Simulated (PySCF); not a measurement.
Br$_{2}$, charge +1, doublet, geometry from GFN2-xTB (a state made from the parent by changing its charge; the spin is typed, not shown lowest); PySCF with HF/def2-SVP.

Starting point, a job that works:

Input for PySCF:
```python
from pyscf import gto, scf

mol = gto.Mole()
mol.atom = '''
    Br   -0.00000000   -0.00000000   -1.11909265
    Br    0.00000000    0.00000000    1.11909265
'''
mol.basis = 'def2-svp'
mol.charge = 1
mol.spin = 1
mol.verbose = 4
mol.build()

mf = scf.UHF(mol)
mf.kernel()
```

It converges to -5143.80535 Eh.

Edit:
```diff
-    Br    0.00000000    0.00000000    1.11909265
+Br    0.00000000    0.00000000   -0.11190926
 '''
```

Question: Predict the outcome of the edited job.

Answer: Atom 2 was placed far too close to atom 1. The run ends without an error, but with the wrong result: -5137.90040 Eh against -5143.80535 Eh for the correct input (5.90 Eh). Signs: nuclear repulsion 643.62 Eh in place of 289.63 Eh.

Edit:
```diff
 mol.basis = 'def2-svp'
-mol.charge = 1
 mol.spin = 1
```

Question: What happens when this is run?

Answer: The charge was left out. The program stops before any SCF cycle: `RuntimeError: Electron number 70 and spin 1 are not consistent`.

Edit:
```diff
 mol.charge = 1
-mol.spin = 1
+mol.spin = 2
 mol.build()
```

Question: Predict the outcome of the edited job.

Answer: spin was given the multiplicity 2S+1, but PySCF reads 2S. The program stops before any SCF cycle: `RuntimeError: Electron number 69 and spin 2 are not consistent`.

Edit:
```diff
+Br    0.00000000    0.00000000    1.11909265
```

Question: What happens when this is run?

Answer: The line of atom 2 was pasted twice. The program stops before any SCF cycle: `RuntimeError: Electron number 104 and spin 1 are not consistent`.

Edit:
```diff
 mol.basis = 'def2-svp'
-mol.charge = 1
+mol.charge = 2
 mol.spin = 1
```

Question: What happens when this is run?

Answer: The charge was typed as 2. The program stops before any SCF cycle: `RuntimeError: Electron number 68 and spin 1 are not consistent`.
